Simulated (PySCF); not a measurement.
These compounds are isomers of formula C6H13FOSi.

A. SMILES CO/C(CC)=C\[SiH2]CF
B. `C[SiH2]OC/C(C)=C\CF`
C. `CO[Si@@H]1CC[C@@H]1[C@@H](C)F`

Spectrum 1. 1H NMR (400 MHz, computed): δ 5.54 (m, 1H), 4.96 (m, 1H), 3.90 (s, 3H), 1.85 (m, 1H), 1.82 (m, 1H), 1.77 (m, 1H), 1.55 (m, 1H), 1.31 (m, 3H), 1.24 (m, 1H). 13C{1H} NMR (computed): δ 95.2 (CH), 53.7 (CH3), 48.8 (CH), 22.9 (CH3), 18.8 (CH2), 18.5 (CH2).

Spectrum 2. 1H NMR (400 MHz, computed): δ 5.86 (m, 1H), 5.19 (m, 2H), 5.06 (q, 2H), 4.54 (s, 2H), 2.07 (s, 3H), 0.24 (t, 3H). 13C{1H} NMR (computed): δ 157.6 (C), 126.6 (CH), 80.5 (CH2), 66.6 (CH2), 23.1 (CH3), -2.6 (CH3).

Spectrum 3. 1H NMR (400 MHz, computed): δ 4.94 (m, 2H), 4.56 (m, 1H), 4.45 (m, 2H), 3.85 (s, 3H), 2.25 (q, 2H), 1.23 (t, 3H). 13C{1H} NMR (computed): δ 180.7 (C), 90.6 (CH), 78.9 (CH2), 54.9 (CH3), 26.2 (CH2), 12.5 (CH3).

One computed conformer, in vacuum, non-relativistic, one averaged value for each set of equivalent atoms. Shieldings: GIAO PBE0/pcSseg-1; geometry from GFN2-xTB; PySCF 2.14.0 with density-fitted response routines.

Referencing at the same level of theory: 1H (σref 31.72), 13C (σref 186.93) vs TMS. Splittings of carbon signals by F and P are missing where no couplings were computed. Where no couplings were computed, multiplicities follow the n + 1 count of equivalent neighbours, and m marks all less simple cases (inequivalent or close neighbours, rings, F or P nearby). Shifts are as computed. Against solution values, carbons near 30 ppm lie about +3 ppm off and those near 130 ppm about +5 ppm. Of 1309 compounds with measured shifts, 239 miss one by over three times the rms of a fit or turn the order of signals round; such compounds aren't used in these exercises.

Match each spectrum to its structure.

Answers

1–C, 2–B, 3–A.

- Spectrum 1 (C): 6 13C signals; δC 95.2 is an sp3 CH bonded to F; δC 53.7 is a methyl carbon bonded to O.
- Spectrum 2 (B): 6 13C signals; δC 157.6 is a fully substituted alkene carbon; δC 126.6 is an alkene CH.
- Spectrum 3 (A): 6 13C signals; δC 180.7 is an alkene carbon bearing oxygen; δC 90.6 is a β carbon of an enol-ether or enamine type C=C.

Timing: 3 timed runs behind this (PBE0/pcSseg-1 NMR shielding; inputs of 22 atoms) took 88 to 89 s of wall time each, on one thread of Arm Neoverse N1. The hosts were shared with other jobs, which can slow a run.
